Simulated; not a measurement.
Stretching the Ga1–H2 bond in ClGaH2 (SMILES [Cl][GaH2]) (multiplicity 1 held, fragments rigid). Energies count from the point at 1.557 Å.
Geometry at that point (charge 0, multiplicity 1):
```
atom    x (Å)    y (Å)    z (Å)
----  -------  -------  -------
Ga    -0.0029  -0.2319  -0.6712
H     -1.4091  -0.3118  -1.3346
H      1.3979  -0.5822  -1.2533
Cl     0.0059   0.4754   1.3761
```

R- and RO- levels are restricted; in cc, def2 and unpolarised 6-31G sets they are followed outwards from rest. Active spaces are followed from a long bond inwards. Levels need not reach the same state.

Frozen-core correlation. Filled d and f shells under p-block atoms count as core.

The values were computed with an electronic-structure code.

R-PBE/def2-TZVPP gives 436.9 kJ/mol for the energy at R = 4.982 Å.

Q: Where do these levels fall relative to PBE: R-r2SCAN/def2-TZVPP, R-wB97X-V/def2-TZVPP, R-MP2/def2-TZVPP, R-CCSD(T)/def2-TZVPP, SC-NEVPT2 on CASSCF(2,2)/def2-TZVPP, FIC-MRCISD+Q on CASSCF(2,2)/def2-TZVPP.

A: R-r2SCAN/def2-TZVPP 41.1; R-wB97X-V/def2-TZVPP 176.9; R-MP2/def2-TZVPP 35.0; R-CCSD(T)/def2-TZVPP -127.3; SC-NEVPT2 on CASSCF(2,2)/def2-TZVPP -107.5; FIC-MRCISD+Q on CASSCF(2,2)/def2-TZVPP -91.7 kJ/mol. 3 of 6 lie above PBE; the widest gap is to R-wB97X-V/def2-TZVPP. With the bond this far stretched, restricted CCSD(T) breaks down: its value, below both multireference levels, is a failure of the method on a closed-shell reference and not the bond's true energy.

Doubts at one or more of the structures used: a restricted determinant that unrestricted orbitals would lower (R-PBE/def2-TZVPP, R-r2SCAN/def2-TZVPP, R-wB97X-V/def2-TZVPP, R-MP2/def2-TZVPP, R-CCSD(T)/def2-TZVPP); other coupled-cluster roots lie near (R-CCSD(T)/def2-TZVPP); T1 above 0.05 (R-CCSD(T)/def2-TZVPP).
